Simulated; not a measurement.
The gradient vanishes at this geometry of TiH4.

```xyz
5

Ti     0.0000     0.0000     0.0000
H      1.7830     0.0000     0.0000
H      0.0000     1.7830     0.0000
H     -1.7830     0.0000     0.0000
H      0.0000    -1.7830     0.0000
```
Charge 0, spin multiplicity 1.

Q: Is this stationary point a minimum or a saddle point for PBE/def2-TZVP, restricted? Give the evidence from the Hessian.

A: Saddle of order 4, 6315i, 2119i, 1564i, 1564i cm⁻¹. Modes (cm⁻¹): 6315i, 2119i, 1564i, 1564i, 570, 1455, 1455, 1627, 1632. The lowest imaginary mode moves mainly H2, H3, H4, H5. Stepping along it and relaxing lowers the energy by 295.8 kJ/mol: the bonds are kept, in a shape that is tetrahedral (that point against this one: H–Ti 1.71 against 1.78 Å; sorted bond angles differing by up to 71°), and the point group is then Td (minimum). At the first point: An imaginary wavenumber of thousands of cm⁻¹ is too large for a motion of nuclei on one smooth surface; it usually comes from a determinant near an instability or a crossing of states.
